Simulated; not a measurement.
Task: All-electron atom: Rn3+ in [Hg] 6p3 (the NIST ground configuration). All-electron calculation, Dirac Kohn-Sham, Slater X-alpha with alpha = 0.919, spin-unpolarised, spherical densities, finite nucleus; open shells are shared between the two j in proportion to 2j + 1; Fermi nuclear charge, rms radius 5.6915 fm. Program: a radial shooting solver on a logarithmic mesh with Libxc functionals. Some entries of the table are withheld. Estimate them.

| orbital | occ. | eigenvalue (eV) | <1/r> (bohr^-1) |
|---|---|---|---|
| 1s1/2 | 2 | -98674.00 | 109.2 |
| 2s1/2 | 2 | -18035.57 | 27.29 |
| 2p1/2 | 2 | -17386.55 | 27.28 |
| 2p3/2 | 4 | -14615.72 | 21.13 |
| 3s1/2 | 2 | -4465.093 | 10.00 |
| 3p1/2 | 2 | -4164.374 | 9.923 |
| 3p3/2 | 4 | -3535.965 | 8.303 |
| 3d3/2 | 4 | -3039.141 | 8.211 |
| 3d5/2 | 6 | -2906.978 | 7.862 |
| 4s1/2 | 2 | -1098.253 | 4.275 |
| 4p1/2 | 2 | -964.1406 | 4.172 |
| 4p3/2 | 4 | -805.3191 | 3.612 |
| 4d3/2 | 4 | (1) | 3.427 |
| 4d5/2 | 6 | (2) | 3.305 |
| 4f5/2 | 6 | -267.9710 | 3.009 |
| 4f7/2 | 8 | -260.6685 | 2.963 |
| 5s1/2 | 2 | -241.1719 | 1.842 |
| 5p1/2 | 2 | (3) | 1.729 |
| 5p3/2 | 4 | (4) | 1.523 |
| 5d3/2 | 4 | -86.3191 | 1.281 |
| 5d5/2 | 6 | -81.5987 | 1.237 |
| 6s1/2 | 2 | (5) | 0.7553 |
| 6p1/2 | 1 | -41.0341 | 0.6658 |
| 6p3/2 | 2 | -35.7178 | 0.5950 |

Result: 
(1) 4d3/2 eigenvalue (eV): -585.7206
(2) 4d5/2 eigenvalue (eV): -555.9223
(3) 5p1/2 eigenvalue (eV): -191.8699
(4) 5p3/2 eigenvalue (eV): -158.0093
(5) 6s1/2 eigenvalue (eV): -54.2351

Run time: the calculation behind this took 0.17 s of wall time on one thread (processor not recorded).
